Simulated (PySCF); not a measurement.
Someone meant to run CCSD/aug-cc-pVDZ in PySCF on BCl, triplet, at a GFN2-xTB geometry (the spin is typed, not shown lowest).

Here is a job for PySCF.
```python
from pyscf import gto, scf, cc

mol = gto.Mole()
mol.atom = '''
    B    -0.00000000   -0.00000000   -1.29965053
    Cl    0.00000000    0.00000000    0.38225016
'''
mol.basis = 'aug-cc-pvdz'
mol.spin = 2
mol.verbose = 5
mol.charge = 1
mol.build()

mf = scf.UHF(mol)
mf.kernel()

mycc = cc.CCSD(mf)
mycc.kernel()
print('E(CCSD) = %.10f' % mycc.e_tot)
```

Output, abridged:

```
Traceback (most recent call last):
  File "input.py", line 12, in <module>
  File "site-packages/pyscf/gto/mole.py", line 2604, in build
  File "site-packages/pyscf/gto/mole.py", line 2392, in nelec
RuntimeError: Electron number 21 and spin 2 are not consistent
Note mol.spin = 2S = Nalpha - Nbeta, not 2S+1
```

Why isn't this the intended calculation, and what should change?

The charge was typed as 1. The program stops before any SCF cycle: `RuntimeError: Electron number 21 and spin 2 are not consistent`. Mend: charge=0.
```diff
 mol.spin = 2
-mol.charge = 1
 mol.build()
```
The mended run converges to -484.29006 Eh.
